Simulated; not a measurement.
Born–Oppenheimer molecular dynamics of BCl2H3OS (8 atoms, charge 0, multiplicity 1). It starts at the highest image of a converged band, a first-order saddle point between two minima.

All numbers below come from an electronic-structure code, RKS B3LYP-D4/cc-pVDZ.

```
ensemble                      : NVE (velocity Verlet)
time step                     : 0.5 fs
steps asked                   : 200
starting velocities drawn for : 100 K
seed                          : 8523
```

Frames 0.5 fs apart, positions in Å, forces in eV/Å.

Velocities at 85.0 fs (Å/ps):

```
B -2.49 -7.55 -11.59
O 0.02 -4.06 2.32
H 15.38 -6.69 -6.22
Cl 1.00 0.86 1.75
Cl -0.22 2.70 1.11
S -0.08 1.21 -1.71
H 2.77 7.00 0.82
H -16.57 -18.44 46.66
```

```xyz
8
Properties=species:S:1:pos:R:3:forces:R:3 time_fs=85.0 energy_less_start_eV=-0.249 T=421
B 0.214 0.592 0.062 -0.35 -0.19 -0.88
O -0.155 -0.705 1.900 1.14 0.54 -0.12
H -0.827 -1.304 1.629 -0.90 -1.51 -1.18
Cl 1.675 -0.325 -0.416 -0.16 -0.04 0.15
Cl -1.369 0.158 -0.759 0.47 0.05 0.46
S 0.362 2.338 0.554 -0.89 -0.14 0.16
H 1.666 2.252 0.777 0.89 0.08 0.23
H -0.660 -0.291 2.586 -0.20 1.22 1.19
8
Properties=species:S:1:pos:R:3:forces:R:3 time_fs=85.5 energy_less_start_eV=-0.275 T=453
B 0.213 0.588 0.056 -0.31 -0.02 -0.78
O -0.155 -0.707 1.901 0.69 1.03 0.65
H -0.820 -1.309 1.624 -0.96 -1.51 -1.16
Cl 1.676 -0.324 -0.415 -0.15 -0.07 0.13
Cl -1.369 0.160 -0.759 0.43 0.02 0.42
S 0.362 2.338 0.553 -0.83 -0.23 0.14
H 1.668 2.256 0.777 0.81 0.07 0.21
H -0.669 -0.299 2.611 0.31 0.71 0.39
8
Properties=species:S:1:pos:R:3:forces:R:3 time_fs=86.0 energy_less_start_eV=-0.292 T=475
B 0.211 0.584 0.050 -0.27 0.15 -0.67
O -0.155 -0.709 1.902 0.10 1.28 1.28
H -0.816 -1.318 1.617 -0.81 -1.31 -1.03
Cl 1.676 -0.324 -0.414 -0.13 -0.11 0.10
Cl -1.369 0.161 -0.758 0.38 -0.01 0.38
S 0.362 2.339 0.552 -0.71 -0.31 0.12
H 1.673 2.260 0.779 0.68 0.07 0.19
H -0.677 -0.305 2.637 0.76 0.24 -0.38
8
Properties=species:S:1:pos:R:3:forces:R:3 time_fs=86.5 energy_less_start_eV=-0.296 T=480
B 0.210 0.580 0.044 -0.22 0.32 -0.56
O -0.155 -0.710 1.904 -0.55 1.27 1.69
H -0.813 -1.330 1.607 -0.50 -0.93 -0.79
Cl 1.677 -0.324 -0.414 -0.11 -0.15 0.08
Cl -1.369 0.162 -0.758 0.33 -0.04 0.34
S 0.362 2.339 0.552 -0.55 -0.40 0.12
H 1.679 2.264 0.780 0.49 0.07 0.15
H -0.683 -0.310 2.662 1.10 -0.14 -1.03
8
Properties=species:S:1:pos:R:3:forces:R:3 time_fs=87.0 energy_less_start_eV=-0.288 T=470
B 0.208 0.577 0.038 -0.16 0.48 -0.45
O -0.154 -0.712 1.905 -1.15 1.07 1.89
H -0.812 -1.344 1.595 -0.11 -0.45 -0.49
Cl 1.677 -0.323 -0.413 -0.09 -0.18 0.06
Cl -1.369 0.164 -0.757 0.28 -0.08 0.29
S 0.361 2.340 0.551 -0.36 -0.48 0.13
H 1.686 2.268 0.782 0.28 0.06 0.11
H -0.686 -0.316 2.684 1.32 -0.42 -1.54
8
Properties=species:S:1:pos:R:3:forces:R:3 time_fs=87.5 energy_less_start_eV=-0.272 T=450
B 0.207 0.573 0.031 -0.10 0.63 -0.34
O -0.154 -0.713 1.907 -1.65 0.75 1.90
H -0.811 -1.359 1.582 0.28 0.04 -0.17
Cl 1.678 -0.323 -0.412 -0.07 -0.22 0.04
Cl -1.369 0.165 -0.756 0.22 -0.11 0.25
S 0.361 2.340 0.550 -0.17 -0.55 0.13
H 1.694 2.272 0.784 0.06 0.06 0.07
H -0.686 -0.323 2.703 1.42 -0.61 -1.88
8
Properties=species:S:1:pos:R:3:forces:R:3 time_fs=88.0 energy_less_start_eV=-0.254 T=428
B 0.205 0.570 0.025 -0.03 0.79 -0.23
O -0.155 -0.714 1.910 -2.00 0.39 1.77
H -0.810 -1.374 1.569 0.63 0.49 0.13
Cl 1.678 -0.322 -0.411 -0.05 -0.25 0.02
Cl -1.369 0.166 -0.756 0.16 -0.14 0.20
S 0.361 2.341 0.549 0.03 -0.62 0.14
H 1.702 2.276 0.787 -0.15 0.06 0.02
H -0.683 -0.331 2.717 1.42 -0.71 -2.06
8
Properties=species:S:1:pos:R:3:forces:R:3 time_fs=88.5 energy_less_start_eV=-0.242 T=413
B 0.204 0.566 0.018 0.04 0.93 -0.13
O -0.155 -0.715 1.912 -2.16 0.02 1.52
H -0.807 -1.388 1.556 0.89 0.86 0.40
Cl 1.679 -0.322 -0.410 -0.04 -0.28 0.00
Cl -1.369 0.168 -0.755 0.10 -0.17 0.16
S 0.361 2.341 0.548 0.21 -0.68 0.14
H 1.709 2.281 0.789 -0.35 0.05 -0.02
H -0.676 -0.341 2.726 1.32 -0.73 -2.08
8
Properties=species:S:1:pos:R:3:forces:R:3 time_fs=89.0 energy_less_start_eV=-0.241 T=411
B 0.202 0.563 0.012 0.11 1.07 -0.03
O -0.156 -0.716 1.915 -2.14 -0.32 1.16
H -0.801 -1.400 1.544 1.06 1.13 0.62
Cl 1.679 -0.322 -0.409 -0.02 -0.31 -0.02
Cl -1.369 0.169 -0.754 0.04 -0.20 0.11
S 0.360 2.342 0.548 0.35 -0.74 0.15
H 1.716 2.286 0.792 -0.52 0.04 -0.05
H -0.666 -0.353 2.730 1.12 -0.67 -1.93
8
Properties=species:S:1:pos:R:3:forces:R:3 time_fs=89.5 energy_less_start_eV=-0.250 T=422
B 0.201 0.560 0.005 0.19 1.20 0.06
O -0.158 -0.717 1.918 -1.92 -0.63 0.67
H -0.794 -1.409 1.534 1.12 1.29 0.78
Cl 1.680 -0.321 -0.408 -0.01 -0.34 -0.04
Cl -1.369 0.170 -0.753 -0.03 -0.23 0.07
S 0.360 2.342 0.547 0.47 -0.79 0.15
H 1.722 2.290 0.794 -0.66 0.03 -0.08
H -0.654 -0.366 2.730 0.83 -0.54 -1.60
8
Properties=species:S:1:pos:R:3:forces:R:3 time_fs=90.0 energy_less_start_eV=-0.264 T=440
B 0.199 0.558 -0.002 0.27 1.33 0.14
O -0.159 -0.719 1.921 -1.50 -0.90 0.05
H -0.783 -1.415 1.525 1.09 1.34 0.87
Cl 1.680 -0.321 -0.407 0.00 -0.36 -0.06
Cl -1.369 0.172 -0.753 -0.09 -0.26 0.03
S 0.360 2.342 0.546 0.55 -0.83 0.14
H 1.726 2.295 0.796 -0.76 0.01 -0.11
H -0.640 -0.381 2.726 0.44 -0.33 -1.07
8
Properties=species:S:1:pos:R:3:forces:R:3 time_fs=90.5 energy_less_start_eV=-0.274 T=452
B 0.198 0.556 -0.008 0.35 1.44 0.22
O -0.161 -0.720 1.924 -0.91 -1.12 -0.68
H -0.770 -1.418 1.519 0.97 1.27 0.89
Cl 1.681 -0.321 -0.406 0.00 -0.38 -0.08
Cl -1.369 0.173 -0.752 -0.15 -0.29 -0.02
S 0.360 2.342 0.545 0.59 -0.86 0.13
H 1.728 2.300 0.798 -0.81 0.00 -0.12
H -0.624 -0.396 2.719 -0.04 -0.05 -0.34
```

Of the whole run (100 fs, mean temperature of the second half 406 K): The conserved energy stayed within 0.34 meV per atom of its start (net change -0.2 meV per atom), so the integration is sound. The kinetic energy rose, since the run started high on the potential surface and went downhill. It ends in pieces (BCl2HS + H2O), so much of that is their flight and rotation, not heat. A run of 0.1 ps of so small a system gives no equilibrium averages. The orbitals stay closed-shell, which can raise the energy where a bond breaks towards radicals; this wasn't checked here.

The run took 8.2 min on 2 threads of Arm Neoverse V2, with other jobs on the host, peak memory 0.22 GiB.
